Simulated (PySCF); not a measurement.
One molecule, a ladder of functionals, a line

Molecule: `InChI=1S/FGeH4P/c1-2-3/h2-3H2`.

Atom-mapped SMILES (the numbers label the heavy atoms): `[F:1][GeH2:2][PH2:3]`. Each H is labelled by its parent atom.

GIAO shieldings (ppm, equivalent atoms averaged) in PySCF 2.14.0 with density-fitted response routines on the PBE0-D3(BJ)/def2-SVP geometry, basis pcSseg-2, gas phase, non-relativistic:

| functional | exact exchange (%) | σ(F1) | σ(Ge2) |
| --- | --- | --- | --- |
| BLYP | 0 | 400.4 | 1190.5 |
| BP86 | 0 | 403.7 | 1203.3 |
| PBE | 0 | 403.5 | 1215.5 |
| B3LYP | 20 | 417.4 | 1251.0 |
| PBE0 | 25 | 423.3 | 1291.3 |
| BHandHLYP | 50 | 436.0 | 1341.2 |
| HF | 100 | 455.6 | 1488.9 |

**Question.** Fit each shielding as a line in the percentage of exact exchange.

**Answer.** σ(F1) = 404.9 + 0.54 x (rms 3.3 ppm); σ(Ge2) = 1203.8 + 2.85 x (rms 10.0 ppm). The functionals also differ in their semilocal parts, which the line can't hold; Hartree–Fock has no correlation at all.

**Question.** What does the line predict for mPW1PW91 (25 %), and what does the run give?

**Answer.** σ(F1): 418.4 predicted, 423.2 computed; σ(Ge2): 1275.0 predicted, 1285.4 computed ppm.

Timing: 8 timed runs behind this (inputs of 7 atoms) took 8.2 to 19 s of wall time each (median 15 s), on one thread of Arm Neoverse V2 (where recorded). For example: HF/pcSseg-2 NMR shielding, 8.2 s; PBE0/pcSseg-2 NMR shielding, 14 s; BLYP/pcSseg-2 NMR shielding, 16 s; mPW1PW91/pcSseg-2 NMR shielding, 19 s. This isn't a like-for-like benchmark. Some hosts were shared with other jobs.
